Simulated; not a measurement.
Values are calculated unless marked as measured or tabulated.
Species: Am IV. Configuration: [Rn] 5f3.5 7s1.5 7p1 (fractional occupations, a model configuration). Code: a radial shooting solver on a logarithmic mesh with Libxc functionals. Model: scalar-relativistic Kohn-Sham, PBEsol, spin-polarised, spherical densities, finite nucleus; open shells are filled with parallel spins first (spin-orbit coupling, left out, can overturn this in heavy ions); Fermi nuclear charge, rms radius 5.9048 fm.

Unscreened Slater integrals over Kohn-Sham orbitals (cm^-1). They are taken over the spin-up orbitals.

F0(7p,7p): 56940
F2(7p,7p): 31873
F0(7p,7s): 61598
G1(7p,7s): 36697
F0(7p,5f): 72443
F2(7p,5f): 15577
G2(7p,5f): 4028.7
G4(7p,5f): 3734.6
F0(7p,6p): 69735
F2(7p,6p): 21193
G0(7p,6p): 3771.9
G2(7p,6p): 5418.3
F0(7s,7s): 68656
F0(7s,5f): 85582
G3(7s,5f): 5559.2
F0(7s,6p): 81747
G1(7s,6p): 9047.0
F0(5f,5f): 176250
F2(5f,5f): 89403
F4(5f,5f): 58921
F6(5f,5f): 43445
F0(5f,6p): 140860
F2(5f,6p): 63298
G2(5f,6p): 39542
G4(5f,6p): 29953
F0(6p,6p): 124740
F2(6p,6p): 68587

Derived for the open shells (J is the average intra-shell exchange parameter used in DFT+U). 5f: F4/F2 = 0.659, F6/F2 = 0.486, J = (286 F2 + 195 F4 + 250 F6)/6435 = 7447 cm^-1. 7p: J = F2/5 = 6375 cm^-1.

Run time: the run behind this needed 0.26 s (wall time) on one thread (processor not recorded).
